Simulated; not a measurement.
Reactions of `FC[CH2][GeH2][F]`.

Isolated molecules relaxed with PBE0-D4/def2-TZVP; ΔE leaves out vibrations. CCSD(T)/CBS is the MP2 limit (def2-TZVPP, def2-QZVPP) plus CCSD(T) − MP2 in def2-TZVPP, frozen cores. This one scheme is used for every species. Functionals use def2-TZVPP. For Ge outer-core shells are correlated without core-valence functions, which leaves a few kJ/mol of doubt a bond. Scalar relativity is left out up to krypton. Each species was taken in one conformer, which may not be the lowest.

```csv
reaction,CCSD(T)/CBS(def2) (kJ/mol)
`FC[CH2][GeH2][F]` + CH₃SH → `FCCCS` + `[F][GeH3]`,?
`FC[CH2][GeH2][F]` → `[CH3][GeH2][CH](F)F`,118
`FC[CH2][GeH2][F]` → `CCF` + `[F][GeH]`,?
`FC[CH2][GeH2][F]` → `FCCF` + `[GeH2]`,305
`FC[CH2][GeH2][F]` + `BC=NB` → `BN=CBCF` + `[CH3][GeH2][F]`,?
`FC[CH2][GeH2][F]` + `C[CH2][GeH3]` → `[F][GeH2][CH2][GeH3]` + `CCCF`,-19
`FC[CH2][GeH2][F]` → `FC[CH](F)[GeH3]`,163
`FC[CH2][GeH2][F]` + `OC(F)(F)F` → `[F][GeH2][O]C(F)(F)F` + `CCF`,-49
`FC[CH2][GeH2][F]` + H₂O → `[OH][GeH2][F]` + `CCF`,-47
`FC[CH2][GeH2][F]` + H–F → `FCCF` + `[F][GeH3]`,88
```

(1) Fill in the missing values. (Estimate.)

Largest T1 diagnostic: 0.017, for `BC=NB`.

Answers

(1) The calculation gave: `FC[CH2][GeH2][F]` + CH₃SH → `FCCCS` + `[F][GeH3]`: +28.9 kJ/mol; `FC[CH2][GeH2][F]` → `CCF` + `[F][GeH]`: +106.4 kJ/mol; `FC[CH2][GeH2][F]` + `BC=NB` → `BN=CBCF` + `[CH3][GeH2][F]`: -40.3 kJ/mol.

Wall-clock times of runs on species here (2 to 12 atoms): PBE0-D4/def2-TZVPP single point (21 runs), 0.15 to 9 s each; PBE0-D4/def2-TZVP vibrational analysis (15 runs), 0.8 s to 2.9 min each. They ran on 2 to 4 threads of various AMD EPYC, Arm Neoverse and Intel Xeon processors (where recorded). Some hosts were shared, so the times are rough. The program was a development build.
